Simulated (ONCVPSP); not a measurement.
# Cr: ONCV pseudisation with PBE, scalar-relativistic reference atom.

ONCVPSP 4.0.1 was run on this input:

```
# ATOM AND REFERENCE CONFIGURATION
# atsym  z   nc   nv     iexc    psfile
  Cr 24.00    5    1        4      upf
#
#   n    l    f
    1    0    2.00
    2    0    2.00
    2    1    6.00
    3    0    2.00
    3    1    6.00
    3    2    6.00
#
# PSEUDOPOTENTIAL AND OPTIMIZATION
# lmax
    2
#
#   l,   rc,      ep,       ncon, nbas, qcut
    0    1.25    0.15    5    8    5.70
    1    1.40    0.08    5    9    5.10
    2    1.15    0.00    5    9   15.60
#
# LOCAL POTENTIAL
# lloc, lpopt,  rc(5),   dvloc0
    2    5    1.15    0.00
#
# VANDERBILT-KLEINMAN-BYLANDER PROJECTORs
# l, nproj, debl
    0    3    0.60
    1    1    2.30
    2    0    0.70
#
# MODEL CORE CHARGE
# icmod, fcfact, rcfact
    0    0.00    0.00
#
# LOG DERIVATIVE ANALYSIS
# epsh1, epsh2, depsh
   -2.00    5.00    0.02
#
# OUTPUT GRID
# rlmax, drl
    6.00    0.01
#
# TEST CONFIGURATIONS
# ncnf
    4
# nvcnf
#   n    l    f
    2
    3    2    5.00
    4    0    1.00
#
    1
    3    2    5.00
#
    1
    3    2    4.00
#
    3
    3    2    4.00
    4    0    1.00
    4    1    1.00
#
```

Command:

```bash
oncvpsp.x < Cr.dat > Cr.out
```

Output (shortened: citation, most of the input echo, consistency checks and plot data are left out):

```
ONCVPSP  (Optimized Norm-Conservinng Vanderbilt PSeudopotential)
scalar-relativistic version 4.0.1

sratom123: lschfb convergence ERROR n,l,iter=   3   2   4
```

The run stopped because the all-electron bound-state solver failed for one shell.

The run took about 0.04 s on one core of a shared server CPU.
